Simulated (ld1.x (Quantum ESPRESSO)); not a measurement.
## Pseudopotential generation for lithium: PAW, BP86, scalar-relativistic.

ld1.x (Quantum ESPRESSO) 7.5 input, shortened:

```
&input
   title='Li', zed=3., rel=1, dft='BP', iswitch=3,
   config='[He] 2s1 2p0 3d-2'
 /
 &inputp
   pseudotype=3, lpaw=.true., tm=.true., lloc=-1, rcloc=3.10,
   nlcc=.true., new_core_ps=.true.,
   which_augfun='GAUSS', rmatch_augfun=2.00
 /
5
2S  1  0   1.00   0.00  2.85  3.50  0.0
2S  1  0   0.00   0.20  2.85  3.50  0.0
2P  2  1   0.00   0.00  3.40  4.60  0.0
2P  2  1   0.00   0.30  3.40  4.60  0.0
3D  3  2  -2.00   0.10  2.65  3.60  0.0
 &test
   configts(1)='2s1 2p0'
 /
```

(1) Does this generation succeed?

Answers

(1) No. ld1.x (Quantum ESPRESSO) 7.5 stopped with "run_pseudo: Errors in PS-KS equation": the pseudo-atom solver did not find the valence states with the expected number of nodes, which is the usual sign of a ghost state. Before that it printed "Warning: n=1, l=0 expected 0 nodes, found 1".

Run time: the calculation behind this lasted 0.27 s of wall time on one thread (processor not recorded).
